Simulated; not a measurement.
All-electron atom: Er2+ in [Xe] 4f12. Method: scalar-relativistic Kohn-Sham, BP86, spin-unpolarised, spherical densities, finite nucleus; Fermi nuclear charge, rms radius 5.2516 fm; computed with a radial shooting solver on a logarithmic mesh with Libxc functionals.

Local quantities along the radius. ELF = 1/(1 + alpha^2) is the electron localisation function; alpha = (tau - tau_W)/tau_unif compares the Pauli kinetic energy density with that of the uniform gas; 4 pi r^2 rho is in e/bohr; -r V(r) is the screened charge that the Kohn-Sham potential presents (atomic units); s = |grad rho|/(2 (3 pi^2)^(1/3) rho^(4/3)) is the reduced gradient. tau is taken from the large components.

r (bohr),ELF,alpha,4 pi r^2 rho,-r V(r),s
0.0007391,0.999,0.02331,3.259,67.76,1.013
0.001002,0.999,0.02373,5.334,67.65,0.8575
0.001358,0.999,0.02485,8.616,67.50,0.7427
0.00184,0.999,0.02696,13.68,67.31,0.6610
0.002493,0.999,0.03058,21.20,67.04,0.6061
0.003379,0.999,0.03669,31.83,66.68,0.5741
0.00458,0.998,0.04730,45.78,66.19,0.5626
0.006207,0.996,0.06680,62.18,65.55,0.5714
0.008412,0.989,0.1059,78.25,64.70,0.6013
0.0114,0.964,0.1929,89.35,63.60,0.6519
0.01545,0.859,0.4048,91.12,62.19,0.7098
0.02094,0.561,0.8844,84.81,60.39,0.7101
0.02838,0.334,1.413,81.37,58.13,0.5320
0.03846,0.443,1.123,93.95,55.38,0.3081
0.05213,0.696,0.6607,116.5,52.09,0.3066
0.07065,0.713,0.6340,119.9,48.14,0.4344
0.09498,0.436,1.138,99.45,43.70,0.4753
0.1287,0.396,1.236,95.51,38.63,0.2483
0.1745,0.700,0.6552,109.7,33.24,0.2794
0.2364,0.625,0.7744,83.54,27.62,0.5244
0.3204,0.240,1.780,50.74,21.95,0.3827
0.4343,0.610,0.7995,58.54,16.65,0.1843
0.5886,0.684,0.6797,51.04,11.83,0.4255
0.7977,0.398,1.230,26.39,8.121,0.5979
1.081,0.392,1.245,14.84,5.612,0.5119
1.465,0.587,0.8391,8.895,4.036,0.6804
1.986,0.441,1.126,3.374,3.129,1.235
2.691,0.090,3.181,0.6693,2.626,2.623
3.647,0.003,18.32,0.06450,2.267,6.593
4.943,0.000,159.8,0.003367,2.228,18.48

On this mesh the ELF has minima near r = 0.028, 0.11, 0.32, 0.93 bohr, which separate the shells, and maxima near 0.061 (0.74), 0.20 (0.73), 0.51 (0.71), 1.5 (0.59).

Run time: the run behind this took 0.14 s of wall time on one thread of Arm Neoverse V2. The host was shared with other jobs.
